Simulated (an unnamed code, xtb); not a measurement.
One start relaxed at several levels (xtb for GFN2-xTB, else the unnamed code in def2-TZVP; the unnamed code runs restricted): [C3H11OSi]+ (intended: SMILES C[Si](C)(C)[OH2+]), bond O5-H15 stretched by 0.9 A.

```xyz
16

C     -1.8331    -0.4927    -0.3472
Si    -0.0031    -0.0299    -0.2926
C      1.2791    -1.3598    -0.6808
C      0.4611     1.7883    -0.4960
O      0.2818    -0.0990     1.7577
H     -2.1919    -0.5116    -1.3733
H     -2.4547     0.2211     0.1893
H     -2.0226    -1.4801     0.0696
H      2.2641    -1.0947    -0.3009
H      1.3816    -1.4997    -1.7537
H      1.0112    -2.3277    -0.2612
H      1.4709     1.9904    -0.1451
H      0.4233     2.0785    -1.5429
H     -0.2159     2.4521     0.0405
H     -0.1880     1.2972     2.9010
H      0.3356    -0.9322     2.2353
```
Charge +1, spin multiplicity 1.

Bonds are judged by distance (1.2 times the sum of covalent radii, 1.32 for bridging hydrogen, 1.5 where pieces are held stiffly; atoms across a flat four-ring of two O, N, S or halogen bridges, and doubly bridged s-block atoms, are not joined).

```csv
level,first stationary point,lowering from it (kcal/mol),final structure,point group,C–Si bonds (Å),O–Si bonds (Å),C–H bonds (Å),lowest mode (cm⁻¹),"rough cost (core-s, shared machine)"
GFN2-xTB,minimum,0.0,same bonds,Cs,1.887 to 1.891,2.092,1.087 to 1.089,68,-
PBE,minimum,0.0,same bonds,Cs,1.851 to 1.853,1.916,1.099 to 1.103,74,500
PBE0,minimum,0.0,same bonds,Cs,1.840 to 1.841,1.881,1.092 to 1.095,71,1000
```

GFN2-xTB: Another start of this set ends 4.03 kcal/mol lower at this level (C[SiH2][O+](C)C; C1).
